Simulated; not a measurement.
# MP2, SCS-MP2 and SOS-MP2 from spin components

System: C2H6N (SMILES [CH2-]CN), charge -1, singlet, at a GFN2-xTB geometry (a gas-phase anion, which may not be bound at this level). Level: MP2/6-31G**. Sums are taken with unrounded values, so a last digit can differ.

The program was given this input:
Input:
```yaml
crystal:
  periodic: [false, false, false]
  atoms:
    - {symbol: C, position_ang: [1.34206891, -0.30342750, -0.00661096]}
    - {symbol: C, position_ang: [0.14876589, 0.55092354, -0.00453656]}
    - {symbol: N, position_ang: [-1.30721820, -0.07433856, 0.00884616]}
    - {symbol: H, position_ang: [1.32777328, -0.97632740, 0.89192972]}
    - {symbol: H, position_ang: [1.31633528, -0.98796197, -0.89606266]}
    - {symbol: H, position_ang: [0.10851373, 1.19267402, -0.89918986]}
    - {symbol: H, position_ang: [0.11990906, 1.20426517, 0.88213160]}
    - {symbol: H, position_ang: [-1.32833243, -0.69336521, 0.82186557]}
    - {symbol: H, position_ang: [-1.33868028, -0.70389088, -0.79571234]}
basis:
  gaussian:
    orbitals: 6-31G__.json
total_charge: -1
magnetization: {spin_polarized: false}
correlation: {method: mp2}
```
The basis file holds 6-31G** in the JSON format of the Basis Set Exchange.

It gave an SCF energy of -133.547590 Eh, a same-spin correlation energy of -0.110650 Eh and an opposite-spin one of -0.367148 Eh.

Work out the MP2, SCS-MP2 (6/5 and 1/3) and SOS-MP2 (1.3 and 0) correlation and total energies.

MP2: -0.367148 + (-0.110650) = -0.477797 Eh, total -134.025388 Eh, as the program printed. SCS-MP2: 1.2 × (-0.367148) + (-0.110650)/3 = -0.477460 Eh, total -134.025051 Eh. SOS-MP2: 1.3 × (-0.367148) = -0.477292 Eh, total -134.024882 Eh. Opposite spins carry 77 % of the MP2 correlation; same-spin pairs are already kept apart by exchange.
